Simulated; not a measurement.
PBE exchange is replaced step by step with exact exchange (0 % is PBE, 25 % PBE0; no dispersion term), basis def2-TZVP. System: CH7B3O (relaxed from a model of B3H7(CO), whose bonding it doesn't keep). The state is a singlet with charge 0. Geometry: PBE0-D4/def2-SVP.

Geometry of the singlet:

| atom | x (Å) | y (Å) | z (Å) |
| --- | --- | --- | --- |
| B1 | 0.6664 | -0.7731 | -0.5957 |
| B2 | -0.6872 | -0.7994 | 0.5321 |
| H3 | 0.3316 | -1.6316 | 0.3607 |
| B4 | -0.3212 | 0.7601 | -0.3690 |
| C5 | 0.4521 | 1.6664 | 0.5913 |
| O6 | 1.0228 | 2.3320 | 1.3020 |
| H7 | 0.0393 | 1.0589 | -1.4918 |
| H8 | 0.4837 | -1.2971 | -1.6661 |
| H9 | 1.8040 | -0.4840 | -0.2898 |
| H10 | -1.6953 | -1.3382 | 0.1487 |
| H11 | -0.5984 | -0.5307 | 1.7117 |
| H12 | -1.4978 | 1.0369 | -0.2341 |

| exact exchange (%) | HOMO (eV) | LUMO (eV) | gap (eV) |
| --- | --- | --- | --- |
| 0 | -7.39 | -2.97 | 4.42 |
| 5 | -7.66 | -2.76 | 4.90 |
| 15 | -8.20 | -2.35 | 5.85 |
| 25 | -8.75 | -1.93 | 6.82 |
| 35 | -9.30 | -1.50 | 7.80 |
| 50 | -10.14 | -0.86 | 9.28 |

Task: Fit a straight line to the column «gap (eV)» against the share of exact exchange and predict its value at 10 %.

Result: With x = exact exchange (%) and y = gap (eV): mean x = 21.67, mean y = 6.512; Σ(x − x̄)(y − ȳ) = 173.2, Σ(x − x̄)² = 1783; slope b = 0.09714, intercept a = ȳ − b·x̄ = 4.407. The residuals of the fitted rows reach 0.02. At x = 10 the line gives 4.407 + (0.09714 × 10) = 5.38; the run gave 5.37, 0.01 less than the line.

Run times: 7 timed runs behind this (inputs of 12 atoms) took 1.4 to 1.5 s of wall time each (median 1.5 s), on 4 threads of Arm Neoverse V2. For example: PBE0-D4/def2-TZVP single point, 1.4 s. Launch command: `dft run in.yaml --threads 4 --pin off --events-out ev --progress --plain --max-ram 3916MiB`. The hosts were shared with other jobs. The program was a development build.
